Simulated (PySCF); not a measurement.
A side-by-side comparison of computed properties.

First species: C₇H₉NO.
Z-matrix (Å and degrees, GFN2-xTB geometry), rows numbered from 1:
```
C 
C   1  1.4104
C   2  1.3650  1  107.16
N   3  1.3646  2  108.60  1     0.15
C   4  1.4247  3  125.67  2  -179.60
C   5  1.5405  4  116.55  3    52.39
C   6  1.5304  5   84.72  4  -118.13
O   5  1.4279  4  113.66  3   -51.65
C   4  1.3638  3  108.49  2     0.13
H   1  1.0722  2  126.64  3   179.76
H   2  1.0721  1  126.54  3  -179.96
H   3  1.0717  2  130.20  1   178.66
H   5  1.0976  4  108.15  3  -175.90
H   6  1.0859  5  115.15  4   125.84
H   6  1.0867  5  113.80  4    -2.75
H   7  1.0928  6  116.14  5   115.98
H   7  1.0926  6  115.45  5  -113.64
H   9  1.0725  1  130.34  2   179.97
```

Second species: C6H10O.
InChI=1S/C6H10O/c1-2-6-4-3-5-7-6/h4H,2-3,5H2,1H3

Levels: PBE0/pcSseg-1 for dipole moment, HOMO energy, LUMO energy and HOMO–LUMO gap; GFN2-xTB for rotational constant A and rotational constant C. Geometries: GFN2-xTB. Each structure is a single optimised conformer of the isolated species, non-relativistic unless stated. Electronic properties by PySCF.

Dipoles, sizes and rotational constants follow the conformer. The torsions of the flexible species, by atom-mapped SMILES:
- `[cH:1]1[cH:2][cH:3][n:4]([C@@H:5]2[CH2:6][CH2:7][O:8]2)[cH:9]1`: C3–N4–C5–C6 52°
- `[CH3:1][CH2:2][C:3]1=[CH:4][CH2:5][CH2:6][O:7]1`: C1–C2–C3–C4 98°

```tsv
property	column X	column Y
dipole moment	0.82 D	2.77 D
HOMO energy	-5.89 eV	-6.16 eV
LUMO energy	1.01 eV	0.73 eV
HOMO–LUMO gap	6.90 eV	6.89 eV
rotational constant A	5.925 GHz	4.731 GHz
rotational constant C	1.595 GHz	1.040 GHz
```

(1) Which column belongs to which species?

(2) How does each property change from the first species to the second?

Answers

(1) Column X is the second species and column Y the first. The first has 18 atoms and 66 electrons, the second 17 and 54.

(2) dipole moment -1.95 D; HOMO energy +0.27 eV; LUMO energy +0.28 eV; HOMO–LUMO gap +0.01 eV; rotational constant A +1.194 GHz; rotational constant C +0.555 GHz.

On the first: In atomic units the dipole is 1.09 e·bohr (1 au = 2.5417 D).

On the second: In atomic units the dipole is 0.32 e·bohr (1 au = 2.5417 D).

Time and hardware: of two timed runs behind this (PBE0/pcSseg-1 NMR shielding; inputs of 17 to 18 atoms), the shorter took 24 s of wall time and the longer 37 s, on one thread of Intel Xeon Platinum 8488C (where recorded). Some hosts were shared with other jobs, which can slow a run.
